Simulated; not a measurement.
Results of a calculation; reference values are marked as such.
Neutral darmstadtium, 110 electrons, occupied as [Rn] 5f14 6d9 7s1 (a chosen configuration; the ground configuration is not known). Level of theory: scalar-relativistic Kohn-Sham, PBEsol, spin-polarised, spherical densities, point nucleus; open shells are filled with parallel spins first (spin-orbit coupling, left out, can overturn this in heavy ions) (a radial shooting solver on a logarithmic mesh with Libxc functionals).

Unscreened Slater integrals over Kohn-Sham orbitals (eV). They are taken over the spin-up orbitals.

integral     value
F0(6d,6d)   12.752
F2(6d,6d)   6.5878
F4(6d,6d)   4.3405
F0(6d,7s)   10.547
G2(6d,7s)   3.9292
F0(6d,6p)   15.133
F2(6d,6p)   7.0812
G1(6d,6p)   7.7389
G3(6d,6p)   4.8436
F0(6d,5f)   16.343
F2(6d,5f)   4.5473
F4(6d,5f)   2.2094
G1(6d,5f)   1.5484
G3(6d,5f)   1.3666
G5(6d,5f)   1.0949
F0(7s,7s)   9.4152
F0(7s,6p)   11.577
G1(7s,6p)   1.2699
F0(7s,5f)   12.101
G3(7s,5f)  0.46998
F0(6p,6p)   19.879
F2(6p,6p)   10.875
F0(6p,5f)   23.327
F2(6p,5f)   9.4450
G2(6p,5f)   4.6646
G4(6p,5f)   3.6914
F0(5f,5f)   32.643
F2(5f,5f)   16.604
F4(5f,5f)   11.055
F6(5f,5f)   8.2091

Derived for the open shells (J is the average intra-shell exchange parameter used in DFT+U). 6d: Racah B = F2/49 - 5 F4/441 = 0.08523 eV, C = 35 F4/441 = 0.3445 eV, C/B = 4.04, F4/F2 = 0.659, J = (F2 + F4)/14 = 0.7806 eV.

The run behind this took 0.44 s of wall time on one thread (processor not recorded).
